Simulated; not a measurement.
Task: Fm2+, 98 electrons, occupied as [Hg] 5f12 6p5.75 6f0.25 (fractional occupations, a model configuration). Method: Dirac Kohn-Sham, PBEsol, spin-unpolarised, spherical densities, finite nucleus; open shells fill j = l - 1/2 first; Fermi nuclear charge, rms radius 5.89 fm (estimated from 0.836 A^(1/3) + 0.57 fm); computed with a radial shooting solver on a logarithmic mesh with Libxc functionals.

Spin-orbit splittings of the eigenvalues, e(l+1/2) - e(l-1/2), with zeta = 2 splitting/(2l+1) and mean radii in bohr:

| shell | occ. | splitting (eV) | zeta (eV) | <r> j=l-1/2 | <r> j=l+1/2 |
|---|---|---|---|---|---|
| 2p | 6 | 5843 | 3895 | 0.03951 | 0.05089 |
| 3p | 6 | 1375 | 916.9 | 0.1209 | 0.1412 |
| 3d | 10 | 264.4 | 105.8 | 0.1211 | 0.1270 |
| 4p | 6 | 373.4 | 249.0 | 0.2760 | 0.3148 |
| 4d | 10 | ? | ? | 0.3085 | 0.3196 |
| 4f | 14 | 18.42 | 5.263 | 0.3023 | 0.3076 |
| 5p | 6 | 96.87 | 64.58 | 0.5842 | 0.6660 |
| 5d | 10 | 14.31 | 5.723 | 0.7284 | 0.7565 |
| 5f | 12 | 1.976 | 0.5646 | 1.087 | 1.127 |
| 6p | 5.75 | 14.87 | 9.912 | 1.395 | 1.665 |
| 6f | 0.25 | 0.01638 | 0.004679 | 6.985 | 7.026 |

Estimate the 4d splitting.

Result: 66.32 eV (zeta = 26.53 eV).

Timing: the run behind this took 0.21 s on one thread of Arm Neoverse V2. The host was shared, so the time is rough.
